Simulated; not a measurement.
Isolated molecules relaxed with PBE0-D4/def2-TZVP; ΔE leaves out vibrations. CCSD(T)/CBS adds triple-zeta CCSD(T) − MP2 to the extrapolated MP2 energy (def2 sets, frozen cores). DFT in def2-TZVPP. B3LYP here is the variant with VWN-RPA as its local correlation; programs differ in this. For Ga outer-core shells are correlated without core-valence functions, which leaves a few kJ/mol of doubt a bond. Scalar relativity is left out up to krypton. Each species was taken in one conformer, which may not be the lowest.

Consider the redistribution: `[SiH3][SiH2][GaH2]` + `OCO[SiH2]F` → `F[SiH2]O[SiH2][SiH3]` + `O[CH2][GaH2]`.

```json
{"level": "r2SCAN", "ΔE (kcal/mol)": "-17.8"}
{"level": "PBE0", "ΔE (kcal/mol)": "-16.0"}
{"level": "B3LYP", "ΔE (kcal/mol)": "-19.8"}
{"level": "SCS-MP2/def2-TZVPP", "ΔE (kcal/mol)": "-22.8"}
{"level": "HF/def2-QZVPP", "ΔE (kcal/mol)": "-23.8"}
{"level": "MP2/def2-QZVPP", "ΔE (kcal/mol)": "-23.4"}
{"level": "SCS-MP2/def2-QZVPP", "ΔE (kcal/mol)": "-23.9"}
{"level": "CCSD/CBS(def2)", "ΔE (kcal/mol)": "-22.2"}
```

Task: What does CCSD(T)/CBS give? (Estimate.)

Result: The calculation gave: -21.3 kcal/mol. The listed levels differ from it by 3.5, 5.3, 1.5, -1.5, -2.5, -2.1, -2.6, -0.9 kcal/mol.

Largest T1 diagnostic among the species: 0.014.

In def2-TZVPP, CCSD(T) changes the Hartree–Fock value by +3.1 kcal/mol (the triples alone add +0.8 kcal/mol) and MP2 changes it by +0.8 kcal/mol. From PBE to PBE0 (25 % exact exchange), in def2-TZVPP and without D4, ΔE moves by −1.6 kcal/mol.

CCSD(T)/CBS has its own doubt, a few kJ/mol and more with outer-core shells, so smaller differences from it don't rank the levels.

Wall times of runs on species here (8 to 12 atoms): PBE0-D4/def2-TZVPP single point (4 runs), 1.9 to 4.9 s each on 2 to 4 threads; MP2/def2-QZVPP single point (4 runs), 13 to 34 s each on 2 to 4 threads; CCSD(T)/def2-TZVPP single point (4 runs), 33 s to 2.3 min each on 2 to 4 threads; PBE0-D4/def2-TZVP vibrational analysis (2 runs), 64 s to 3.1 min each on 2 threads. They ran on various Arm Neoverse and Intel Xeon processors. The hosts were shared, so the times are rough. The program was a development build.
